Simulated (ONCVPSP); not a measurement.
## Building the ONCV potential for C (Z = 6) (PBE, scalar-relativistic).

The input file (ONCVPSP 4.0.1):

```
# ATOM AND REFERENCE CONFIGURATION
# atsym  z   nc   nv     iexc    psfile
  C 6.00    1    2        4      upf
#
#   n    l    f
    1    0    2.00
    2    0    2.00
    2    1    2.00
#
# PSEUDOPOTENTIAL AND OPTIMIZATION
# lmax
    2
#
#   l,   rc,      ep,       ncon, nbas, qcut
    0    1.00    0.00    4    7    5.50
    1    2.15    0.00    4    9    7.60
    2    2.05    0.18    4    7    5.00
#
# LOCAL POTENTIAL
# lloc, lpopt,  rc(5),   dvloc0
    4    5    0.65    0.00
#
# VANDERBILT-KLEINMAN-BYLANDER PROJECTORs
# l, nproj, debl
    0    2    3.30
    1    2    1.00
    2    2    3.20
#
# MODEL CORE CHARGE
# icmod, fcfact, rcfact
    4    0.40    0.00
#
# LOG DERIVATIVE ANALYSIS
# epsh1, epsh2, depsh
   -2.00    5.00    0.02
#
# OUTPUT GRID
# rlmax, drl
    6.00    0.01
#
# TEST CONFIGURATIONS
# ncnf
    4
# nvcnf
#   n    l    f
    2
    2    0    2.00
    2    1    1.00
#
    2
    2    0    2.00
    2    1    0.00
#
    2
    2    0    1.00
    2    1    0.00
#
    2
    2    0    0.00
    2    1    4.00
#
```

Command:

```bash
oncvpsp.x < C.dat > C.out
```

Resulting log (shortened: citation, most of the input echo, consistency checks and plot data are left out):

```
ONCVPSP  (Optimized Norm-Conservinng Vanderbilt PSeudopotential)
scalar-relativistic version 4.0.1

#   n    l    f        energy (Ha)
    1    0    2.00    -1.0046540E+01
    2    0    2.00    -5.0533470E-01
    2    1    2.00    -1.9423794E-01

Reference configufation results
  iterations    25
  all-electron total energy (Ha)   -3.77648101D+01

Begin loop to  construct optimized pseudo wave functions
and semi-local pseudopoentials for all angular momenta

   Wellstate for l =  0  n =  4
     eigenvalue =   2.7947
     asymptotic potential =   3.2947
     half-point radius =  2.9240

Calculating optimized projector #   1

 for l=   0

    Fraction of norm inside rc  0.205365
    Optimizing pswf for qcut=   5.51 a_B^-1,  ecut=  15.20 Ha
    Residual kinetic energy error=  3.99D-03 Ha

    Energy error per electron        Cutoff
         Ha          eV             Ha
         0.01000     0.27211       12.08
         0.00100     0.02721       31.41
         0.00010     0.00272       93.13
         0.00001     0.00027      116.36

Calculating optimized projector #   2

 for l=   0

    Fraction of norm inside rc  0.073980
    Optimizing pswf for qcut=   5.51 a_B^-1,  ecut=  15.20 Ha
    Residual kinetic energy error=  7.29D-03 Ha

    Energy error per electron        Cutoff
         Ha          eV             Ha
         0.01000     0.27211       14.01
         0.00100     0.02721       76.33
         0.00010     0.00272      163.56
         0.00001     0.00027      189.15

   Wellstate for l =  1  n =  4
     eigenvalue =   0.8058
     asymptotic potential =   1.3058
     half-point radius =  6.0826

Calculating optimized projector #   1

 for l=   1

    Fraction of norm inside rc  0.711697
    Optimizing pswf for qcut=   7.59 a_B^-1,  ecut=  28.84 Ha
    Residual kinetic energy error=  3.98D-09 Ha

    Energy error per electron        Cutoff
         Ha          eV             Ha
         0.01000     0.27211       10.90
         0.00100     0.02721       15.32
         0.00010     0.00272       18.88
         0.00001     0.00027       21.78

Calculating optimized projector #   2

 for l=   1

    Fraction of norm inside rc  0.118125
    Optimizing pswf for qcut=   7.59 a_B^-1,  ecut=  28.84 Ha
    Residual kinetic energy error=  2.99D-08 Ha

    Energy error per electron        Cutoff
         Ha          eV             Ha
         0.01000     0.27211       10.89
         0.00100     0.02721       15.82
         0.00010     0.00272       19.79
         0.00001     0.00027       22.95

   Wellstate for l =  2  n =  3
     eigenvalue =   0.1800
     asymptotic potential =   0.6800
     half-point radius =  9.8685

   Wellstate for l =  2  n =  5
     eigenvalue =   3.3800
     asymptotic potential =   3.8800
     half-point radius =  3.5911

Calculating optimized projector #   1

 for l=   2

    Fraction of norm inside rc  0.014160
    Optimizing pswf for qcut=   4.99 a_B^-1,  ecut=  12.46 Ha
    Residual kinetic energy error=  1.03D-06 Ha

    Energy error per electron        Cutoff
         Ha          eV             Ha
         0.01000     0.27211        0.80
         0.00100     0.02721        2.61
         0.00010     0.00272        5.91
         0.00001     0.00027        9.36

Calculating optimized projector #   2

 for l=   2

    Fraction of norm inside rc  0.187769
    Optimizing pswf for qcut=   4.99 a_B^-1,  ecut=  12.46 Ha
    Residual kinetic energy error=  4.63D-03 Ha

    Energy error per electron        Cutoff
         Ha          eV             Ha
         0.01000     0.27211       10.44
         0.00100     0.02721       16.73
         0.00010     0.00272       46.20
         0.00001     0.00027       54.94

Construct Vanderbilt / Kleinmman-Bylander projectors

B matrix Hermiticity error, ll=   0
   1   2   -1.2874E-04

  Orthonormal projector coefficients  1.5736E+01  4.0110E+00

B matrix Hermiticity error, ll=   1
   1   2   -2.1559E-05

  Orthonormal projector coefficients -1.3686E+01 -8.7525E-01

B matrix Hermiticity error, ll=   2
   1   2   -1.0885E-05

  Orthonormal projector coefficients  7.4032E+01 -1.1200E+00

Model core correction analysis
  based on d2Exc/dn_idn_j

d2excae - all-electron derivatives

   -5.038905D-02   -4.242127D-02
   -4.242534D-02   -3.933224D-02

d2excps - pseudofunction derivatives with no core correction

   -4.986289D-02   -4.463320D-02
   -4.463576D-02   -4.176253D-02

rms 2nd derivative error    1.997609E-03

rmatch, rhocmatch    0.5749    2.3693

Coarse scan for minimum error
  matrix elements: rms 2nd-derivative errors (mHa)
  column index : amplitude prefactor to rhocmatch
  row index : scale prefactor to rmatch

         1.500  2.000  2.500  3.000  3.500  4.000  4.500  5.000  5.500  6.000

  1.0    2.067  2.153  2.216  2.260  2.289  2.306  2.313  2.314  2.309  2.300
  1.1    1.962  2.050  2.124  2.181  2.222  2.251  2.270  2.282  2.287  2.286
  1.2    1.837  1.912  1.983  2.042  2.088  2.123  2.149  2.167  2.179  2.185
  1.3    1.700  1.750  1.807  1.857  1.899  1.933  1.959  1.978  1.991  1.998
  1.4    1.561  1.579  1.611  1.643  1.672  1.695  1.713  1.725  1.731  1.732
  1.5    1.428  1.413  1.415  1.421  1.426  1.430  1.429  1.424  1.415  1.401
  1.6    1.314  1.275  1.248  1.225  1.204  1.184  1.162  1.140  1.116  1.092
  1.7    1.236  1.195  1.162  1.130  1.103  1.081  1.066  1.057  1.056  1.063
  1.8    1.218  1.218  1.223  1.232  1.250  1.280  1.323  1.379  1.446  1.524
  1.9    1.285  1.376  1.467  1.561  1.664  1.777  1.900  2.033  2.173  2.319

Nelder-Mead iteration
 converged in  20 steps
amplitude prefactor, scale prefactor
   13.4447    1.5367

Optimized Teter model core charge

d2excps - pseudofunction derivatives with core correction

   -4.871617D-02   -4.307014D-02
   -4.307238D-02   -3.965800D-02

rms 2nd derivative error    9.675165E-04

Pseudoatom total energy   -5.398279

Diagnostic tests using Vanderbilt-Kleinman-Bylander pseudopotentials
  1 or more projectors used as specified by nproj input data

   l    rcore       rmatch      e in        delta e   norm test  slope test

   0   1.0028271   1.0332751  -0.5053347  -0.0000033   1.0000266   1.0000109
   0   1.0028271   1.0332751   2.7946653   0.0000259   1.0002111   1.0002111

   1   2.1565901   2.2220689  -0.1942379  -0.0000008   1.0001560   1.0001606
   1   2.1565901   2.2220689   0.8057621   0.0000040   0.9999756   0.9999756

   2   2.0558137   2.1182327   0.1800000   0.0000030   1.0000014   1.0000014
   2   2.0558137   2.1182327   3.3800000   0.0000214   1.0000041   1.0000041

 Testing for bound ghosts
   n   l    E NL Schr. Eq   E Basis Diag.   E Cutoff

   1   0       -0.505338       -0.427106    184.95

   2   1       -0.194239       -0.192770     84.87

 Testing for highly-localized positive-energy ghosts
       l    <radius>/rc     E Basis Diag.   E Cutoff

       0        0.955368       12.070847    184.95  WARNING - GHOST(+)

       1        0.234199       -0.113448     84.87  WARNING - GHOST(+)

       2        0.337540       89.497336     60.26  WARNING - GHOST(+)

Test configuration 0

   n   l     f        eae           eps        diff
   1   0  2.0000  -10.04653975
   2   0  2.0000   -0.50533470   -0.50533798   -3.28D-06
   2   1  2.0000   -0.19423794   -0.19423871   -7.79D-07

    Total energies and differences
      AE_ref= -3.77648101D+01  AE_tst= -3.77648101D+01  dif=  0.00D+00
      PS_ref= -5.39827899D+00  PS_tst= -5.39827899D+00  dif=  4.44D-15
      PSP excitation error= -4.44D-15

Test configuration 1

psatom: WARNING lschvkbb convergence error n,l,iter=   2   1  52
ea(ii),et,emin,emax -5.974995E-01 -6.409105E-01 -6.409105E-01 -6.409105E-01
run_config: WARNING for fully non-local PS atom, stg. 1
 WARNING no output for configuration 2

Test configuration 2

psatom: WARNING lschvkbb convergence error n,l,iter=   2   1  28
ea(ii),et,emin,emax -6.011766E-01 -6.242301E-01 -6.242301E-01 -6.242301E-01
run_config: WARNING for fully non-local PS atom, stg. 1
 WARNING no output for configuration 3

Test configuration 3

psatom: WARNING lschvkbb convergence error n,l,iter=   2   1  20
ea(ii),et,emin,emax -6.055189E-01 -6.429366E-01 -6.429366E-01 -6.429366E-01
run_config: WARNING for fully non-local PS atom, stg. 1
 WARNING no output for configuration 4

Test configuration 4

   n   l     f        eae           eps        diff
   1   0  2.0000  -10.11432822
   2   1  4.0000   -0.22387395   -0.22483212   -9.58D-04

    Total energies and differences
      AE_ref= -3.77648101D+01  AE_tst= -3.71409851D+01  dif=  6.24D-01
      PS_ref= -5.39827899D+00  PS_tst= -4.77417350D+00  dif=  6.24D-01
      PSP excitation error= -2.80D-04
```

Note: ghosts flagged at negative energy: p at -3.1 eV; GHOST(+) flagged for s at 328.5 eV. A true bound ghost makes a file unfit for plane-wave use.

The run took about 4.3 s on one core of a shared server CPU.
